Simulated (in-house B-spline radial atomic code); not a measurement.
A calculation on Ba2+: its settings, and results tabulated from the run. Computed with a B-spline radial code for spherical atoms: Dirac-Kohn-Sham relativistic LDA, spherical fractional occupations, Fermi nucleus of rms radius 4.8378 fm.

Command:
```bash
python run_scf.py task.json out
```
Settings (nuclear radius in fm, mass in u):
```
Z                56
configuration    [Kr] 4d10 5s2 5p6
hamiltonian      dirac
method           lda_x_rel,vwn
spin_polarised   False
nucleus          fermi
rms_radius       4.8378
atomic_mass      137.90525
speed_of_light   137.035999084
```

Output (hartree, bohr):
```
 radial grid: 79 intervals, B-splines of order 8, outer radius 53.7037 bohr

 iter        energy (Eh)    residual
    1       -8113.111977    4.02e-01
    2       -8116.006680    3.64e-01
    3       -8119.843146    4.98e-02
    4       -8119.939376    1.21e-02
    5       -8119.942850    5.49e-03
    6       -8119.943672    1.57e-03
    7       -8119.943742    8.01e-05
    8       -8119.943742    8.91e-06
    9       -8119.943742    5.18e-07

 total energy                     -8119.94374
 kinetic                            8641.0721
 electron-nucleus                 -19717.3782
 Hartree                            3135.4737
 exchange-correlation               -179.1113

 first-order corrections (not in the total)
   Gaunt                             7.2632
   retardation                      -0.7564
   frequency dependence             -0.0761
   self-energy                       4.9597
   Uehling                          -0.7087
   Wichmann-Kroll                    0.0179
   recoil                            0.0215

 orbital      occ     eigenvalue          <r>       <r^2>       <1/r>       <r^4>       r_max    small
 1s1/2      2.000     -1360.2134    0.0256795 0.000895236     60.4538 2.10483e-06     0.01649  4.25e-02
 2s1/2      2.000      -215.6136     0.109646   0.0142388     14.2045 0.000349989     0.09336  9.18e-03
 2p1/2      2.000      -203.4042    0.0921561    0.010459     14.1961 0.000220811     0.07123  9.23e-03
 2p3/2      4.000      -189.5173    0.0981258   0.0117272     12.9622 0.000270622     0.07629  8.71e-03
 3s1/2      2.000       -45.8905     0.292628   0.0979816     5.10297   0.0145759      0.2674  2.78e-03
 3p1/2      2.000       -40.7161     0.282234   0.0925831     5.02046   0.0136466      0.2537  2.72e-03
 3p3/2      4.000       -38.0309     0.294129    0.100326     4.71323   0.0159375      0.2648  2.58e-03
 3d3/2      4.000       -28.8712     0.264724   0.0828315     4.57944   0.0124436      0.2133  2.47e-03
 3d5/2      6.000       -28.2957     0.268467   0.0850464     4.50085   0.0130628      0.2164  2.42e-03
 4s1/2      2.000        -9.3656      0.67532    0.515099     2.10206    0.387734      0.6264  8.42e-04
 4p1/2      2.000        -7.4781     0.697806    0.554417     1.99833    0.462526      0.6379  7.79e-04
 4p3/2      4.000        -6.9133     0.725334    0.598756     1.89674    0.539452      0.6623  7.32e-04
 4d3/2      4.000        -3.8134     0.795192    0.735149     1.67142    0.890454       0.691  5.91e-04
 4d5/2      6.000        -3.7171     0.805257    0.753756     1.64625     0.93641      0.6992  5.79e-04
 5s1/2      2.000        -1.6936      1.63138     2.99074    0.813298     13.1696       1.468  1.81e-04
 5p1/2      2.000        -1.1960      1.83974     3.82847    0.713613     22.2715       1.618  1.42e-04
 5p3/2      4.000        -1.1167      1.91957     4.16635    0.679159      26.353       1.687  1.31e-04
```


For the Dirac Hamiltonian the kinetic term is c α·p + (β - 1)c².

Run time: the run behind this took 0.88 s (wall time) on one thread (processor not recorded).
